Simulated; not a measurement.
A set of 12 reactions (ligand exchange), with CCSD(T)/CBS values in kJ/mol:

```tsv
reaction	ΔE
`B[Se]C` + `[SiH3][SeH]` → `C[Se][Se][SiH3]` + BH₃	87.8
`CC[SiH2]O[SiH3]` + `C=C=C(O)Cl` → `C=C=C(Cl)O[SiH3]` + `CC[SiH2]O`	21.7
`C[SiH](N)CS` + `O[SiH3]` → `C[SiH](N)O[SiH3]` + CH₃SH	-126.9
`[SeH][SiH2][TeH]` + PH₃ → `P[SiH2][SeH]` + H₂Te	41.1
`[SiH3]CN[SiH2]Cl` + `OC(O)=S` → `OC(=S)O[SiH3]` + `CN[SiH2]Cl`	-110.2
`F[SiH2][GeH]([F])[Cl]` + NH₃ → `[NH2][GeH]([F])[Cl]` + `F[SiH3]`	-23.1
`[CH3][Sn]([Cl])([Cl])[Cl]` + H₂S → `[SH][Sn]([Cl])([Cl])[Cl]` + CH₄	-58.0
`[CH3][SnH]([CH3])[SiH3]` + `F[SiH](F)S` → `F[SiH](F)S[SiH3]` + `[CH3][SnH2][CH3]`	-32.6
`C#[C][Hf]([F])([F])[F]` + H₂Se → `[F][Hf]([F])([F])[SeH]` + `C#C`	-64.9
`CO[Si@H](F)C#C[Si@@H](F)OC` + H₂Se → `CO[SiH](F)[SeH]` + `C#C[SiH](F)OC`	-20.5
`C[CH](Cl)[SnH3]` + `C#CN` → `C#C[NH][SnH3]` + `CCCl`	-34.5
`C[S][Ge][F]` + `CNC` → `C[N](C)[Ge][F]` + CH₃SH	7.9
```

Isolated molecules relaxed with PBE0-D4/def2-TZVP; ΔE leaves out vibrations. CCSD(T)/CBS is the MP2 limit (def2-TZVPP, def2-QZVPP) plus CCSD(T) − MP2 in def2-TZVPP, frozen cores. This one scheme is used for every species. DFT in def2-TZVPP. B3LYP here is the variant with VWN-RPA as its local correlation; programs differ in this. def2 core potentials past Kr. For Ge, Hf, Se, Sn, Te outer-core shells are correlated without core-valence functions, which leaves a few kJ/mol of doubt a bond. Scalar relativity is left out up to krypton. Each species was taken in one conformer, which may not be the lowest.

(1) Give the mean, mean absolute and largest difference (level minus CCSD(T)/CBS, kJ/mol) for: PBE-D4, r2SCAN-D4, B3LYP-D4, ωB97M-V, B2PLYP, PBE, B3LYP, MP2/def2-TZVPP, CCSD/def2-TZVPP, MP2/def2-QZVPP, SCS-MP2/def2-QZVPP, HF/CBS(def2), MP2/CBS(def2), CCSD/CBS(def2). (Best estimate.)

The largest T1 diagnostic in the set is 0.016, for `C#[C][Hf]([F])([F])[F]` (customary mark 0.02).

CCSD(T)/CBS is a level of theory with its own doubt, and the functionals carry their triple-zeta basis error, so these figures describe this set and don't rank the functionals.

## Answers

(1) Computed: 
```tsv
level	mean	mean absolute	largest
PBE-D4	4.7	7.2	19.0
r2SCAN-D4	0.7	3.6	7.7
B3LYP-D4	0.0	4.5	-9.1
ωB97M-V	0.0	2.0	-5.1
B2PLYP	-0.7	2.9	-6.5
PBE	5.0	7.5	17.1
B3LYP	0.7	4.8	10.7
MP2/def2-TZVPP	-1.3	3.1	-10.7
CCSD/def2-TZVPP	0.0	3.7	-6.2
MP2/def2-QZVPP	-1.8	2.8	-7.6
SCS-MP2/def2-QZVPP	-2.5	4.2	-9.5
HF/CBS(def2)	-6.4	11.1	-31.6
MP2/CBS(def2)	-1.8	3.4	7.0
CCSD/CBS(def2)	-0.5	1.1	-4.3
```

Wall-clock times of runs on species here (3 to 18 atoms): PBE-D4/def2-TZVPP single point (46 runs), 0.2 to 20 s each on 2 to 4 threads, plus one NVIDIA H100 GPU for 4 of the runs; r2SCAN-D4/def2-TZVPP single point (46 runs), 0.45 to 61 s each on 2 to 4 threads, plus one NVIDIA H100 GPU for 4 of the runs; MP2/def2-QZVPP single point (34 runs), 3.5 to 50 s each on 2 to 4 threads, plus one NVIDIA H100 GPU for 4 of the runs; PBE0-D4/def2-TZVP vibrational analysis (36 runs), 1.5 s to 4.4 min each on 2 to 4 threads. They ran on various AMD EPYC, Arm Neoverse and Intel Xeon processors (where recorded). Some hosts and some GPUs were shared, so the times are rough. The program was a development build.
